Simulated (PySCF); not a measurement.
B(TeMe2)H3, C2H9BTe.
SMILES: `[H]B([H])([H])<-[Te](C)C`

The closed-shell ground state was solved at several levels (PySCF, density fitting, gas phase). Geometry: PBE0-D3(BJ)/def2-SVP; no solvent, vibrations or thermal averaging. Atoms past krypton carry effective core potentials; spin–orbit coupling is left out.

| level | basis functions | total energy (Eh) | HOMO (eV) | LUMO (eV) | gap (eV) | dipole (D) |
| --- | --- | --- | --- | --- | --- | --- |
| PBE0/pcSseg-1 (def2-TZVP on Te) | 146 | -374.3326 | -7.22 | -0.82 | 6.40 | 4.56 |
| wB97X-D/def2-SVPD | 167 | -374.4353 | -8.94 | 0.75 | 9.69 | 4.51 |

(1) Estimate the row for KT2/pcSseg-1 (def2-TZVP on Te), a basis of 146 functions; the other rows only guide the guess.

(2) Over all these levels, which gives the widest orbital gap and which the narrowest?

(3) How far do the dipole and the HOMO energy spread over the levels?

Results:

(1) Total energy -377.9079 Eh, HOMO -6.22 eV, LUMO -1.76 eV, gap 4.46 eV, dipole 4.40 D.

(2) wB97X-D/def2-SVPD (range-separated hybrid) has the widest, 9.69 eV, and KT2/pcSseg-1 (def2-TZVP on Te) (GGA) the narrowest, 4.46 eV. Functional and basis both differ between the two, so the spread mixes both effects.

(3) The dipole runs from 4.40 to 4.56 D (mean 4.49 D) and the HOMO from -8.94 to -6.22 eV.

The pairwise dispersion term of wB97X-D wasn't added to the energies; at a given geometry it leaves orbitals and properties as they are.

Wall time of the runs with 13 atoms in the input: PBE0/pcSseg-1 Te:def2-TZVP NMR shielding, 12 s; KT2/pcSseg-1 Te:def2-TZVP NMR shielding, 17 s; TDDFT wB97X-D/def2-SVPD, 78 s. They ran on one thread (processor not recorded). This isn't a like-for-like benchmark.
